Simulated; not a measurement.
Reactions of `O[SiH](Cl)O[Si](O)(F)F`.

Isolated molecules relaxed with PBE0-D4/def2-TZVP; ΔE leaves out vibrations. CCSD(T)/CBS is the MP2 limit (def2-TZVPP, def2-QZVPP) plus CCSD(T) − MP2 in def2-TZVPP, frozen cores. This one scheme is used for every species. Open shells (•) are unrestricted, without spin–orbit coupling. def2 core potentials past Kr. For Br, Ge, Sn outer-core shells are correlated without core-valence functions, which leaves a few kJ/mol of doubt a bond. Scalar relativity is left out up to krypton. Each species was taken in one conformer, which may not be the lowest.

(1) Order these by ΔE at CCSD(T)/CBS, lowest first. (An estimate is asked.)
A. `O[SiH](Cl)O[Si](O)(F)F` + NH₃ → `N[SiH](O)Cl` + `O[Si](O)(F)F`
B. `O[SiH](Cl)O[Si](O)(F)F` + `CC1=CN1` → `O[SiH](Cl)C1=CN1` + `CO[Si](O)(F)F`
C. `O[SiH](Cl)O[Si](O)(F)F` + GeH₄ → `O[SiH](Cl)[GeH3]` + `O[Si](O)(F)F`
D. `O[SiH](Cl)O[Si](O)(F)F` + `[OH][Sn][Br]` → `O[SiH](O)O[Si](O)(F)F` + `[Cl][Sn][Br]`
E. `O[SiH](Cl)O[Si](O)(F)F` + `CC` → `C[Si](O)(F)F` + `CO[SiH](O)Cl`
F. `O[SiH](Cl)O[Si](O)(F)F` + `O[SiH](O)O` → `O[SiH](O)O[SiH](O)Cl` + `O[Si](O)(F)F`
G. `O[SiH](Cl)O[Si](O)(F)F` → `[O][Si](O)(F)F`• + `O[SiH]Cl`•
H. `O[SiH](Cl)O[Si](O)(F)F` → `O[Si](O)(F)F` + `O[Si]Cl`

Largest T1 diagnostic: 0.015, for `[OH][Sn][Br]`.

## Answers

(1) D (-0.82 eV), F (0.00 eV), A (+0.69 eV), C (+1.32 eV), E (+1.78 eV), B (+1.91 eV), H (+2.81 eV), G (+6.48 eV).

Wall times of runs on species here: PBE0-D4/def2-TZVP vibrational analysis (15 runs), 7.5 s to 4.6 min each. They ran on 2 to 4 threads of various AMD EPYC, Arm Neoverse and Intel Xeon processors (where recorded), plus one NVIDIA H100 GPU for one of the runs. Some shared hosts and GPUs; development build.
